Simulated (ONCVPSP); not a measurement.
**Rb (Z = 37): variants of one ONCV potential**

Base potential:

ONCVPSP 4.0.1 input, shortened (lines: element, Z, core and valence counts, functional; n l f; lmax; l rc ep ncon nbas qcut; lloc lpopt rc5 dvloc0; l nproj debl; icmod fcfact rcfact), PBE, scalar-relativistic:

```
  Rb 37.00    8    1        4      upf
    1    0    2.00
    2    0    2.00
    2    1    6.00
    3    0    2.00
    3    1    6.00
    3    2   10.00
    4    0    2.00
    4    1    6.00
    5    0    1.00
    3
    0    3.35    0.00    4    7    1.70
    1    3.90    0.43    4    8    2.00
    2    3.35    0.30    4    7    3.40
    3    4.00    0.04    4    8    2.80
    0    5    3.35    0.00
    0    0    3.50
    1    1    3.00
    2    2    1.80
    3    3    0.80
    3    2.25    1.40
```

All-electron outer shells of the reference configuration (PBE, scalar-relativistic, ld1.x):

```
shell  level (eV)  outermost node (bohr)  outermost maximum (bohr)
   4p      -15.96                   0.64                      1.42
   5s       -2.23                   1.79                      4.38
```

Cutoffs, loose and tight: the cutoffs (Ha) at which the residual kinetic energy of the hardest occupied pseudo-wave falls to 1 and 0.1 mHa per electron. They do not see the model core or the augmentation charge, which bear on the density cutoff. Test errors are all-electron minus pseudo excitation energies from the reference, over the configurations 5s0.5; 5s0 5p1. A dash means not determined; rows that change the core or the reference have their own tests.

For the base: The cutoffs count occupied waves only; projector 2 of the d channel, the hardest unoccupied one, needs 18 Ha at the loose tolerance.

```tsv
change	outcome	cutoff, loose	cutoff, tight	bound ghosts	GHOST(+) flags above zero	largest test error (meV)
base	generated	1.1 Ha	2.4 Ha	none	none	+86
all radii but the core radius scaled by about 0.96 (s 3.22, p 3.74, d 3.22, f 3.84 bohr)	failed: optimize: ERROR ps0norm > uunorm, code will stop	–	–	–	–	–
f: qcut 4.2	generated	1.1 Ha	2.4 Ha	none	none	+86
f: rc 4.58	generated	1.1 Ha	2.4 Ha	none	none	+86
```

**Question.** What comes out with this change to the base: reference 4d0.5 5s0.5; wave d scattering state at 0.3 Ha: rc 3.35 bohr, ncon 4, nbas 7, qcut 3.4 1/bohr, 2 projectors, debl 1.8 Ha becomes 4d: rc 3.35 bohr, ncon 4, nbas 7, qcut 3.4 1/bohr, 2 projectors, debl 1.8 Ha?

**Answer.** outcome: generated; cutoff, loose: 3.8 Ha; cutoff, tight: 5.3 Ha; bound ghosts: none; GHOST(+) flags above zero: none; largest test error (meV): +90 over the solved tests; 1 of 4 tests not solved or not reliable.

Time and hardware: 5 timed runs behind this (1 unconverged or failed) lasted 0.44 to 5.7 s of wall time each (median 4.8 s), on one thread (processor not recorded).
